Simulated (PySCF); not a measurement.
Substituent chemical shifts

Parent skeleton `[CH2:1]1[CH2:2][O:3][SiH2:4][CH2:5]1`; one hydrogen on atom 4 is replaced by X. Hydrogens on one atom are averaged.

[PySCF 2.14.0 with density-fitted response routines: geometry from PBE0-D3(BJ)/def2-SVP; GIAO PBE0/pcSseg-1 shieldings; relativity neglected; no solvent; one computed conformer]

Referencing at the same level of theory: TMS for 13C and 29Si and 1H; 17O against H2O.

Parent (X = H): C1 29.2, C2 70.2, O3 35.2, Si4 5.8, C5 9.3, H(C1) 1.75, H(C2) 3.86, H(Si4) 4.94, H(C5) 0.91 ppm. Effects are Δδ = δ(X) − δ(H), positive for deshielding.

(1) Give Δδ (ppm) for X = CH2F, OCOCH3, COOCH3, OC2H5, cPent.

(2) Which position responds most, and to which substituents?

Answers

(1) 
```tsv
X	SMILES	C1	C2	O3	Si4	C5	H(C1)	H(C2)	H(Si4)	H(C5)
CH2F	FC[Si@@H]1CCCO1	-0.8	+0.0	+7.8	+9.5	+0.0	+0.00	-0.03	+0.09	+0.06
OCOCH3	CC(=O)O[Si@@H]1CCCO1	-0.2	-1.1	+36.7	+7.1	+3.6	-0.06	+0.01	+0.31	-0.02
COOCH3	COC(=O)[Si@@H]1CCCO1	+0.4	+0.9	+20.1	-7.3	+1.3	-0.02	+0.12	+0.02	+0.11
OC2H5	CCO[Si@H]1CCCO1	-1.5	-1.0	+42.3	-1.9	+1.2	+0.00	-0.01	-0.03	-0.35
cPent	C1CCC([Si@H]2CCCO2)C1	+0.9	-0.3	+14.5	+26.4	+2.1	-0.02	-0.02	-0.27	-0.21
```

(2) O3: from +7.8 ppm with CH2F to +42.3 ppm with OC2H5.

Experimental scales use liquid or dissolved standards, which lie at an offset from isolated H2O (liquid H2O: subtract about 36 ppm).

Time and hardware: 6 timed runs behind this (PBE0/pcSseg-1 NMR shielding; inputs of 13 to 26 atoms) took 12 to 67 s of wall time each (median 40 s), on one thread of AMD EPYC 7R43 or Arm Neoverse V1 (where recorded). Some hosts were shared, so the times are rough.
